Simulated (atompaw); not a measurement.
Building the PAW (atompaw) potential for Co (PBE, scalar-relativistic).

cobalt, PAW, made with atompaw 4.2.0.5 (PBE, scalar-relativistic). Core [Ar], reference 3d7 4s2 4p0. Waves: 4s (bound): rc 2.35 bohr; 4s channel at 0.05 Ry: rc 2.00 bohr; 4p (bound, empty): rc 2.35 bohr; 4p channel at 0.9 Ry: rc 2.35 bohr; 3d (bound): rc 1.10 bohr; 3d channel at 1.2 Ry: rc 1.10 bohr. Local part: ultrasoft scheme with l = 3 at 0 Ry, radius 1.55 bohr. Core correction: smooth core density matched at 2.30 bohr. Augmentation charge: besselshape compensation charge, radius 1.85 bohr; PAW radius 2.35 bohr; waves and projectors: custom polynom vanderbiltortho.

All-electron outer shells of the reference configuration (PBE, scalar-relativistic, ld1.x):

| shell | level (eV) | outermost node (bohr) | outermost maximum (bohr) |
| --- | --- | --- | --- |
| 3s | -102.40 | 0.31 | 0.66 |
| 3p | -65.64 | 0.28 | 0.68 |
| 3d | -8.20 | – | 0.66 |
| 4s | -5.47 | 0.96 | 2.32 |
| 4p | -1.28 | 1.05 | 3.25 |

Problem. Does this generation succeed?

Solution. No. atompaw 4.2.0.5 stopped with "atompaw: The overlap operator has at least one negative eigenvalue!": the overlap operator built from these waves and projectors is not positive definite.

The atompaw run behind this lasted 7.4 s of wall time on one thread (processor not recorded).
